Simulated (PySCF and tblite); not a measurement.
Values are calculated unless marked as measured or tabulated.
System: GaMe2(k2-BH4), with the starting minimum (Å):

```
 1 Ga    0.159   -0.135    0.112
 2 C    -0.334   -0.603    1.946
 3 H    -0.377   -1.696    2.068
 4 H    -1.313   -0.180    2.211
 5 H     0.417   -0.222    2.656
 6 C     1.735   -0.585   -0.958
 7 H     1.673   -0.134   -1.958
 8 H     1.826   -1.676   -1.069
 9 H     2.652   -0.225   -0.465
10 B    -1.326    1.124   -0.941
11 H    -2.341    1.461   -0.373
12 H    -1.119    1.471   -2.081
13 H    -1.309   -0.165   -0.936
14 H    -0.342    1.563   -0.234
```

Motion: exchange of bridging H13 and terminal H11. GFN2-xTB gives an electronic barrier of 3.1 kcal/mol.

Spin–orbit effects of heavy atoms on shieldings are missing.

B3LYP/pcSseg-1 + D3(BJ) on PBE0-D3(BJ)/def2-SVP geometries gives 8.9 kcal/mol and k(298 K) = 1.7×10⁷ s⁻¹.

Task: What does PBE0/cc-pVDZ + D3(BJ) give on PBE0-D3(BJ)/def2-SVP geometries?

Result: A barrier of 8.0 kcal/mol, 0.9 below the first DFT barrier (from unrounded values) and, with GFN2-xTB thermal terms, ΔG‡(298 K) = 7.5 kcal/mol and k = 8.3×10⁷ s⁻¹ (4 equivalent paths).

Task: At the first level the ¹H lines of H11, H12 / H13, H14 span 482 Hz and merge at 188 K (200 MHz). What does the second level predict?

Result: A span of 496 Hz and merging at 169 K.

Programs: tblite and PySCF.

Run time: the calculation behind this (14 atoms in its input) needed 6.1 min (wall time) on one thread of Arm Neoverse V1, with a peak memory of 0.85 GiB. The host was shared, so the time is rough.
